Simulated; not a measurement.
Input (RPA@PBE/def2-QZVPP):
A basis named .json is the Basis Set Exchange file of that set.

Input:
```yaml
crystal:
  periodic: [false, false, false]
  atoms:
    - {symbol: Re, position_ang: [0.02457323, -0.00454314, 0.02937553]}
    - {symbol: O, position_ang: [1.36280435, 0.14994258, -1.28422307]}
    - {symbol: H, position_ang: [1.60808627, 0.95355606, -1.75731350]}
    - {symbol: O, position_ang: [-1.52326197, -0.27607588, 1.06414399]}
    - {symbol: H, position_ang: [-2.16741792, 0.39624575, 1.31478142]}
basis:
  gaussian:
    orbitals: def2-QZVPP.json
hamiltonian:
  xc: pbe
magnetization: {spin_polarized: true, initial_magnetization: 3}
correlation: {method: rpa, electrons: outside_noble_gas}
```

Output:

```
Functional definition: PBE
integrals: 0.71 GiB planned
1667 factors; integrals over basis functions are off by at most 9.2e-4 eV
mean field: 1.49 GiB planned
mean field evaluation 1: about -6243.1414 eV, gradient 6.1e1 eV
mean field evaluation 2: about -6243.1430 eV, gradient 6.1e1 eV
mean field evaluation 4: about -6240.6520 eV, gradient 5.1e1 eV
mean field evaluation 8: about -6255.7248 eV, gradient 9.0e-1 eV
mean field evaluation 16: about -6255.7473 eV, gradient 1.1e-1 eV
mean field evaluation 32: about -6255.7477 eV, gradient 1.6e-5 eV
mean field evaluation 64: about -6255.7406 eV, gradient 1.2e0 eV
mean field evaluation 96: about -6255.7456 eV, gradient 4.6e-1 eV
mean field evaluation 128: about -6255.6642 eV, gradient 6.7e-1 eV
mean field evaluation 160: about -6255.7235 eV, gradient 7.6e-1 eV
mean field -6255.74768498 eV, -229.8944871248 hartree, gradient 3.2e-6 eV, S^2 3.768566; 10 other end points of the search recorded, 0 dependent functions left out
6 core orbitals not correlated
reference -6216.50668773 eV, -228.4524070743 hartree; 12, 9 occupied and 244, 247 virtual orbitals, 1667 factors
Total energy: -6247.95565392 eV, -229.6081352652 hartree
```

The spin state was set by rule; other spins were not relaxed.
